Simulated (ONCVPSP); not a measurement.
**LDA (Perdew-Wang 92) ONCV dataset for Yb (Z = 70), scalar-relativistic all-electron reference.**

- Element: Yb (Z = 70)
- Generator: ONCVPSP 4.0.1
- Type: optimised norm-conserving Vanderbilt (ONCV)
- Functional: LDA (Perdew-Wang 92)
- Relativity: scalar-relativistic
- Frozen core: [Kr]
- Valence charge: 34
- Reference configuration: 4d10 4f14 5s2 5p6 5d0.5 6s1.5
- Partial waves: 5s+6s: rc 2.15 bohr, ncon 4, nbas 9, qcut 6.8 1/bohr, 2 projectors; 5p: rc 2.15 bohr, ncon 3, nbas 7, qcut 7 1/bohr, 3 projectors, debl 0.9 Ha; 4d+5d: rc 0.90 bohr, ncon 4, nbas 8, qcut 14.9 1/bohr, 2 projectors; 4f: rc 1.30 bohr, ncon 3, nbas 8, qcut 11.4 1/bohr, 3 projectors, debl 1.5 Ha
- Local potential: polynomial inside 0.60 bohr (lpopt 4, dvloc0 3 Ha)
- Core correction: Teter function, fcfact 4, rcfact 1

Question: Does this generation succeed?

Answer: No. ONCVPSP 4.0.1 stopped with "sratom123: lschfb convergence ERROR n,l,iter= 4 3 5": the all-electron bound-state solver failed for one shell.

Time and hardware: the ONCVPSP run behind this lasted 0.06 s of wall time on one thread (processor not recorded).
